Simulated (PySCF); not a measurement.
Isomers of C5H8F2O, one GFN2-xTB conformer each. Single-point energies are computed at PBE0/pcSseg-1 (PySCF, gas phase, no added dispersion term), electronic only.

Question: Rank them by PBE0/pcSseg-1 energy, lowest first (kcal/mol).
A. `[F:1][C@@H:2]1[CH2:3][CH2:4][CH2:5][O:6][C@@H:7]1[F:8]` with F1–C2–C3–C4 -178°, C2–C3–C4–C5 56°, C3–C4–C5–O6 -56°, C4–C5–O6–C7 58°
B. `[CH2:1]=[C:2]([CH2:3][O:4][CH3:5])[CH:6]([F:7])[F:8]` with C1–C2–C3–O4 125°, C2–C3–O4–C5 177°, C1–C2–C6–F7 113°

Answer: A (0.0), B (27.7).

As drawn, the higher has two fluorines on one carbon and a C=C bond outside aromatic rings, which the lower lacks. GFN2-xTB itself gives, in the same order: 0.0, 35.3. Both levels put the same isomer lowest.

Question: Which frontier levels, dipoles and rotational constants go with these structures?

Answer: 
```json
{"SMILES": "F[C@@H]1CCCO[C@@H]1F", "HOMO (eV, PBE0/pcSseg-1)": "-8.07", "LUMO (eV)": "1.25", "dipole (D)": "2.77", "A, B, C (MHz)": "2921, 2047, 1482"}
{"SMILES": "C=C(COC)C(F)F", "HOMO (eV, PBE0/pcSseg-1)": "-7.74", "LUMO (eV)": "-0.37", "dipole (D)": "2.96", "A, B, C (MHz)": "3330, 1226, 1032"}
```

Of two timed runs behind this (PBE0/pcSseg-1 NMR shielding; inputs of 16 atoms), the shorter took 27 s of wall time and the longer 55 s, on one thread of Arm Neoverse N1 or Arm Neoverse V1. The hosts were shared with other jobs.
